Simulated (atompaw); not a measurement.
Plane-wave convergence, PAW (atompaw) potential for H

| Property | Result |
| --- | --- |
| Element | hydrogen (H) |
| Generator | atompaw 4.2.0.5 |
| Type | PAW |
| Functional | LDA (PW92) |
| Relativity | scalar-relativistic |
| Frozen core | none |
| Valence charge | 1 |
| Reference configuration | 1s1 |
| Partial waves | 1s (bound): rc 1.60 bohr; 1s channel at 2.3 Ry: rc 1.65 bohr; 2p channel at 0.3 Ry: rc 1.65 bohr |
| Local potential | troulliermartins scheme with l = 2 at -0.5 Ry, radius 1.20 bohr |
| Core correction | none |
| Augmentation charge | sinc compensation charge, radius 1.55 bohr; PAW radius 1.65 bohr; waves and projectors: custom polynom2 7 10 vanderbiltortho |

The pseudo-atom Hamiltonian at the reference potential is diagonalised in spherical Bessel functions j_l(qr) that vanish at 20 bohr, with q² up to the cutoff. All-electron valence levels (Ry): 1s -0.4669.

Question: How do the lowest levels (Ry) of each channel move with the cutoff, and are there ghosts?

Answer:

| cutoff (Ry) | s #1 | p #1 | d #1 | f #1 | Σ f·Δε (mRy) |
| --- | --- | --- | --- | --- | --- |
| 8 | -0.4573 | 0.0304 | 0.0772 | 0.1190 | 9.7 |
| 10 | -0.4629 | 0.0304 | 0.0772 | 0.1190 | 4.0 |
| 12 | -0.4654 | 0.0304 | 0.0772 | 0.1190 | 1.5 |
| 15 | -0.4664 | 0.0303 | 0.0772 | 0.1190 | 0.5 |
| 18 | -0.4669 | 0.0303 | 0.0772 | 0.1190 | 0.1 |
| 21 | -0.4669 | 0.0303 | 0.0772 | 0.1190 | 0.0 |
| 400 | -0.4669 | 0.0303 | 0.0772 | 0.1190 | 0.0 |

Result: no extra level below or beside the all-electron valence levels (s, p, d, f tested); 10 mRy is reached at 8 Ry and 1 mRy at 15 Ry.

The atompaw run behind this took 0.28 s on one thread (processor not recorded).
